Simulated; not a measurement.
Ideal-gas functions of `[F][In]([SH])[O][SiH3]` at 800 K and 1 bar, from a frequency run at PBE0-D4/def2-TZVP.

Molar mass 214.0 g/mol, point group Cs (symmetry number 1), electronic degeneracy 1, moments of inertia 126.141, 532.59, 652.862 u Å². Harmonic wavenumbers (cm⁻¹, unscaled): 40, 48, 49, 91, 127, 154, 234, 365, 469, 592, 711, 723, 727, 953, 956, 983, 997, 2206, 2208, 2224, 2704.

Use S(trans) = R[1.5 ln M + 2.5 ln T − 1.1517]; rotational temperatures θ = 24.2544 K / I; S(rot) = R[ln(√π/σ · √(T³/θAθBθC)) + 1.5]; for each mode x = 1.438777 ν̃/T, S = R[x/(eˣ − 1) − ln(1 − e⁻ˣ)] and H = RT x/(eˣ − 1); 1 cm⁻¹ = 0.0119627 kJ/mol; R = 8.31446 J/(mol·K).

Task: By hand: the entropy, in J/(mol·K).

Result: Translation 196.3. Rotation: θ = 0.1923, 0.0455, 0.0372 K, giving 134.0. Vibration, mode by mode: 30.20, 28.68, 28.51, 23.37, 20.61, 19.02, 15.57, 11.96, 9.97, 8.18, 6.81, 6.69, 6.65, 4.78, 4.76, 4.58, 4.49, 0.80, 0.79, 0.77, 0.38, in all 237.6. Electronic 0.0. Sum 567.9 J/(mol·K).

Task: By hand: H − E and G − E in kJ/mol, counted from the electronic energy.

Result: Zero-point energy ½ × 17561 × 0.0119627 = 105.0; thermal vibration 76.3; translation, rotation and pV give 4 RT = 26.6. H − E = 207.9 kJ/mol, and G − E = 207.9 − 800 × 567.9/1000 = -246.4 kJ/mol.

Vibration gives 42 % of the entropy, 131.4 J/(mol·K) of it from the modes under 150 cm⁻¹: soft modes count most, and the harmonic formula is weakest for them. The sum counts one conformer and one mirror image; others add a mixing term.

Wall times of runs on this molecule (9 atoms): PBE0-D4/def2-TZVP relaxation, 94 s; PBE0-D4/def2-TZVP vibrational analysis, 4.4 min. They ran on 4 threads of Arm Neoverse N1. The hosts were shared, so the times are rough. The program was a development build.
